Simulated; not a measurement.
Two isomers of CH5FOSSi: A = `CS[SiH](O)F`, B = `OC(F)[SiH2]S`.

Computed with an electronic-structure code on PBE0-D4/def2-TZVP structures; ΔE is electronic, products minus reactants. CBS: MP2 limit from def2 TZ/QZ plus the TZ coupled-cluster correction, frozen cores. DFT in def2-TZVPP. B3LYP here is the variant with VWN-RPA as its local correlation; programs differ in this. One conformer a species, not always the lowest.

(1) Which isomer does CCSD(T)/CBS put lower? Give the gap. (Best estimate.)

(2) Give E(B) − E(A) in kcal/mol with HF/def2-TZVPP, CCSD/def2-TZVPP, MP2/def2-TZVPP, CCSD(T)/def2-TZVPP, PBE0-D4, B2PLYP, B3LYP-D4. (An estimate is asked.)

Largest T1 diagnostic: 0.012.

## Answers

(1) The program gave: A, by 86.6 kcal/mol.

(2) The calculation gave: HF/def2-TZVPP 88.5, CCSD/def2-TZVPP 85.3, MP2/def2-TZVPP 88.8, CCSD(T)/def2-TZVPP 84.4, PBE0-D4 80.7, B2PLYP 85.3, B3LYP-D4 82.8. None reverses the order clearly.

From PBE to PBE0 (25 % exact exchange), in def2-TZVPP and without D4, E(B) − E(A) moves by +3.4 kcal/mol.

Wall-clock times of runs on species here (10 atoms): PBE0-D4/def2-TZVPP single point (2 runs), 2.5 to 2.9 s each; CCSD(T)/def2-TZVPP single point (2 runs), 2.1 to 2.3 min each. They ran on 4 threads of Arm Neoverse V1 or Arm Neoverse V2. The hosts were shared, and the program was a development build.
